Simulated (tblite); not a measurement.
C₆H₁₄P (charge +1).
Cartesian coordinates in Å at the GFN2-xTB level; atoms count from 1:
```xyz
21
C6H14P angstrom
C      3.050    0.826    0.300
C      2.004    0.770   -0.516
P      0.850   -0.593   -0.514
C     -0.834   -0.216    0.157
C     -1.654   -1.499    0.025
C     -0.660    0.193    1.619
C     -1.425    0.917   -0.680
H      3.275    0.043    1.008
H      3.728    1.664    0.285
H      1.786    1.559   -1.228
H      1.408   -1.632    0.196
H      0.721   -1.059   -1.805
H     -1.206   -2.318    0.587
H     -2.653   -1.331    0.422
H     -1.757   -1.802   -1.016
H     -1.633    0.411    2.054
H     -0.205   -0.607    2.203
H     -0.046    1.088    1.709
H     -0.844    1.832   -0.579
H     -1.478    0.644   -1.734
H     -2.437    1.128   -0.341
```

Computed values, GFN2-xTB/tblite, gas phase, harmonic and unscaled. This tight-binding method is rough: wavenumbers can miss measured ones by several per cent, in bad cases by 10 to 20. Modes of hydrogen on phosphorus can be 10 to 20 % off. One conformer, not necessarily the lowest.

Harmonic wavenumbers (cm⁻¹): 46.4, 59.0, 143.2, 185.2, 214.4, 232.5, 245.1, 261.7, 291.2, 343.5, 362.5, 378.5, 524.7, 573.7, 607.4, 735.4, 773.5, 827.1, 850.0, 919.2, 954.3, 955.4, 959.2, 991.5, 993.9, 1004.1, 1016.4, 1016.9, 1170.3, 1211.4, 1225.3, 1227.2, 1370.5, 1405.7, 1406.4, 1425.7, 1459.7, 1461.8, 1466.8, 1480.8, 1484.1, 1485.8, 1628.5, 2400.1, 2438.6, 3012.6, 3014.0, 3018.5, 3019.2, 3021.8, 3023.4, 3026.3, 3046.0, 3047.0, 3050.6, 3087.0, 3123.5.

A = 3456, B = 1321, C = 1281 MHz; mass 117.083 u (most abundant isotopes); point group C1, symmetry number 1.

**Question.** Zero-point energy?

**Answer.** ½Σν̃ = 39352 cm⁻¹ = 470.76 kJ/mol.

**Question.** What is S at 298.15 K and 1 bar for an ideal gas of classical rigid rotors and harmonic oscillators?

**Answer.** Translation 168.26, rotation 118.82, vibration 126.45: S = 413.5 J/(mol K).

**Question.** And Cp and H(298.15 K) − H(0)?

**Answer.** Cp = 169.30 J/(mol K), of which vibrations give 136.04 (their classical limit is 57 R = 473.9); H(298.15 K) − H(0) = 30.24 kJ/mol without the zero-point energy, 20.33 from vibrations.

**Question.** Blend soft modes into free rotors: weight 1/[1 + (100 cm⁻¹/ν̃)⁴] for the oscillator and the rest for a rotor with moment μB/(μ + B), μ = h/(8π²ν), B = 10⁻⁴⁴ kg m². What vibrational entropy results?

**Answer.** 116.83 J/(mol K) in place of 126.45, which changes −T·S at 298.15 K by +2.87 kJ/mol.

**Question.** What must be added to the electronic energy to get the Gibbs energy at 298.15 K and 1 bar?

**Answer.** ZPE + [H(298.15 K) − H(0)] − T·S = 470.76 + 30.24 − 123.29 = 377.71 kJ/mol.

**Question.** Which modes carry the vibrational entropy at 298.15 K?

**Answer.** 46.4 cm⁻¹: 20.77; 59.0 cm⁻¹: 18.79; 143.2 cm⁻¹: 11.55; 185.2 cm⁻¹: 9.52; 214.4 cm⁻¹: 8.39; 232.5 cm⁻¹: 7.78 J/(mol K); the other 51 give 49.64 together.

**Question.** How do the functions run with temperature in this model?

**Answer.** 
| T (K) | S (J/(mol K)) | Cp (J/(mol K)) | H − H(0) (kJ/mol) | G − H(0) (kJ/mol) | ln q(vib) |
| --- | --- | --- | --- | --- | --- |
| 100 | 285.0 | 80.0 | 5.38 | -23.13 | 1.66 |
| 200 | 355.2 | 126.0 | 15.76 | -55.28 | 4.31 |
| 300 | 414.6 | 170.1 | 30.56 | -93.81 | 7.06 |
| 500 | 521.3 | 251.0 | 73.02 | -187.61 | 12.53 |
| 800 | 658.6 | 333.1 | 161.63 | -365.23 | 20.43 |
| 1000 | 737.1 | 370.3 | 232.15 | -504.95 | 25.36 |

q(vib) and H(0) count from the zero-point level.

Hindered rotation and anharmonicity are outside this model. Other conformers, if any are populated, would add a mixing term that is left out. The structure is chiral; the term R ln 2 for an equal mix with its mirror image is left out.

The GFN2-xTB harmonic vibrations run behind this (21 atoms in its input) took 0.84 s of wall time on one thread of Intel Xeon Platinum 8375C. The host was shared with other jobs, which can slow a run.
